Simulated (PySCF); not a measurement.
Partial charges of mer-W(AsH3)3(CO)3

Compound: mer-W(AsH3)3(CO)3, C₃H₉As₃O₃W (singlet state).
Geometry (PBE0-D3(BJ)/def2-SVP, Å), atoms numbered from 1 in this order:
```
atom  x, y, z in Å
W1    -0.3798   -0.0267   -0.0019
As2   -0.4354   -0.0051    2.5285
H3     0.8230    0.2383    3.3542
H4    -0.9021   -1.2241    3.3018
H5    -1.3004    1.0056    3.2575
As6   -0.3867   -0.0156   -2.5353
H7    -0.7574   -1.2669   -3.3089
H8     0.8548    0.3151   -3.3543
H9    -1.3151    0.9284   -3.2762
As10   2.2132    0.0857    0.0404
H11    2.9770    0.9513   -0.9472
H12    3.0462   -1.1651   -0.1650
H13    2.9515    0.5696    1.2788
C14   -2.3637   -0.1187   -0.0221
O15   -3.5197   -0.1702   -0.0330
C16   -0.4721    2.0129   -0.0104
O17   -0.5362    3.1637   -0.0141
C18   -0.2982   -2.0667   -0.0020
O19   -0.2618   -3.2181   -0.0063
```

Density: PBE0/pcSseg-1 (def2-TZVP on W) (PySCF); schemes: Mulliken and ESP-fitted. Isolated species at its PBE0-D3(BJ)/def2-SVP geometry, gas phase. Atoms past krypton carry effective core potentials; spin–orbit coupling is left out. The calculation is non-relativistic apart from the core potentials, for arsenic too.

Task: Tabulate the Mulliken and ESP-fitted charges.

Result: In e; atoms taken as equivalent share a row and are averaged (×n: the atom named and its like, n in all):

| atom | environment | Mulliken | ESP-fitted |
| --- | --- | --- | --- |
| W1 | tungsten bonded to 3 As and 3 C | -0.321 | +0.299 |
| As2/As6 | arsenic bonded to W and 3 H | -0.089 | -0.074 |
| H3 (×6) | hydrogen on As2 | +0.075 | +0.039 |
| As10 | arsenic bonded to W and 3 H | -0.105 | -0.048 |
| H11/H12/H13 | hydrogen on As10 | +0.079 | +0.036 |
| C14 | carbon bonded to O and W | +0.249 | +0.084 |
| O15 | oxygen bonded to C | -0.289 | -0.265 |
| C16/C18 | carbon bonded to O and W | +0.240 | +0.114 |
| O17/O19 | oxygen bonded to C | -0.261 | -0.244 |

Mean size of the charges over all atoms: Mulliken 0.149 e, ESP-fitted 0.100 e. Each set sums to the total charge, 0, to within 0.001 e. The ESP scheme fits charges at the nuclei, held to the total charge, to the electrostatic potential on points at 1.4 to 2.0 times the van der Waals radii. The Mulliken scheme counts on each atom the diagonal of the density matrix times the overlap matrix over that atom's basis functions.

Some averages cover members that differ in this geometry: H3 (×6), Mulliken +0.059 to +0.084 e.

Lowest charge. The schemes don't all agree: Mulliken W1 (-0.321); ESP-fitted O15 (-0.265).

Highest charge. The schemes don't all agree: Mulliken C14 (+0.249); ESP-fitted W1 (+0.299).

Task: How many electrons does the Mulliken scheme count on As6?

Result: Its own charge is -0.092 e, so Z − q = 33.092.

Task: Sum the charges by element, for elements with more than one atom.

Result: 
```tsv
element	atoms	Mulliken	ESP-fitted
As	3	-0.284	-0.197
H	9	+0.687	+0.339
C	3	+0.729	+0.313
O	3	-0.811	-0.754
```

Timing: the PBE0/pcSseg-1 W:def2-TZVP NMR shielding run behind this (19 atoms in its input) took 88 s (wall time) on 2 threads of AMD EPYC 9R45, with a peak memory of 2.7 GiB. The host was shared with other jobs.
